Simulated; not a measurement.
`CB(N)[SiH3]` + HCl → `CB([SiH3])Cl` + NH₃ at 600 K and 1 bar (ligand exchange at a B–N bond).

Program: an electronic-structure code. Geometries: PBE0-D4/def2-TZVP. ΔE: electronic, gas phase. CCSD(T)/CBS is the MP2 limit (def2-TZVPP, def2-QZVPP) plus CCSD(T) − MP2 in def2-TZVPP, frozen cores. This one scheme is used for every species. Each species was taken in one conformer, which may not be the lowest.

```
       species  CCSD(T)/CBS energy (Eh)  H − E (kJ/mol)  S (J/(mol·K))
 `CB(N)[SiH3]`               -411.48616           307.7          433.1
           HCl               -460.38127            35.4          207.2
`CB([SiH3])Cl`               -815.34368           232.8          447.5
           NH₃                -56.50880           112.4          219.5
```

H − E and S are ideal-gas, rigid-rotor, harmonic terms from PBE0-D4/def2-TZVP, for one conformer and one mirror image of each species. 1 Eh = 2625.50 kJ/mol, R = 8.31446 J/(mol·K).

Question: By hand: ΔE, ΔH, ΔS and ΔG.

Answer: ΔE = (-815.34368) + (-56.50880) − (-411.48616) − (-460.38127) = 0.01495 Eh = 39.3 kJ/mol. Δ(H − E) = 232.8 + 112.4 − 307.7 − 35.4 = 2.1, so ΔH = 41.4 kJ/mol. ΔS = 447.5 + 219.5 − 433.1 − 207.2 = 26.7 J/(mol·K). ΔG = 41.4 − 600 × (26.7)/1000 = 25.4 kJ/mol.

Question: By hand: the equilibrium constant, and the temperature at which ΔG would vanish if ΔH and ΔS stayed fixed.

Answer: log₁₀ K = −ΔG/(RT ln 10) = -2.2. ΔG = 0 at ΔH/ΔS = 1551 K.

TΔS isn't small against ΔH here. A doubt of 5 kJ/mol in ΔE shifts log₁₀ K by 0.4 here. Other conformers and mirror images would add mixing entropy, several J/(mol·K) or more a flexible species. Modes under 60 cm⁻¹, often nearly free rotors, make the harmonic entropy too high. These are equilibria of isolated gas molecules and say nothing of rates. Largest T1 diagnostic: 0.013 (customary marks: 0.02 for closed shells, 0.045 for open ones).

Wall times of runs on species here (2 to 12 atoms): PBE0-D4/def2-TZVPP single point (4 runs), 0.2 to 6.5 s each; CCSD(T)/def2-QZVPP single point (2 runs), 0.95 to 10 s each; PBE0-D4/def2-TZVP relaxation (4 runs), 0.65 s to 4.2 min each; MP2/def2-QZVPP single point (2 runs), 39 to 53 s each; CCSD(T)/def2-TZVPP single point (4 runs), 0.25 s to 12 min each; PBE0-D4/def2-TZVP vibrational analysis (4 runs), 1.5 s to 7.9 min each. They ran on 2 threads of AMD EPYC 7R13 or Arm Neoverse V1 (where recorded). Some hosts were shared, and the program was a development build.
